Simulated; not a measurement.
The numbers below are computed, except where a source is named.
Correlation energies from several functionals, in hartree. Species: K4+ [Ne] 3s2 3p3; B+ [He] 2s2. Level of theory: non-relativistic Kohn-Sham, exchange-only PBE, spin-polarised, spherical densities, point nucleus (a radial shooting solver on a logarithmic mesh with Libxc functionals). Every spin shell is full or empty, so the densities are truly spherical. Functionals are evaluated on that one density, not self-consistently.

| functional | K4+ | B+ |
|---|---|---|
| PW92 | -1.2613 | -0.25182 |
| PZ | -1.2544 | -0.25162 |
| Wigner | -0.71588 | -0.19338 |
| Chachiyo | -1.2367 | -0.24619 |
| LYP | -0.63283 | -0.10698 |
| PW91 | -0.63746 | -0.10216 |
| OP (B88) | -0.60514 | -0.11220 |
| TPSS | -0.57893 | -0.092993 |
| revTPSS | -0.59191 | -0.098302 |
| SCAN | -0.57388 | -0.090948 |
| B95 | -0.69730 | -0.10574 |

Of two timed runs behind this, the shorter took 0.05 s of wall time and the longer 0.08 s, on one thread (processor not recorded).
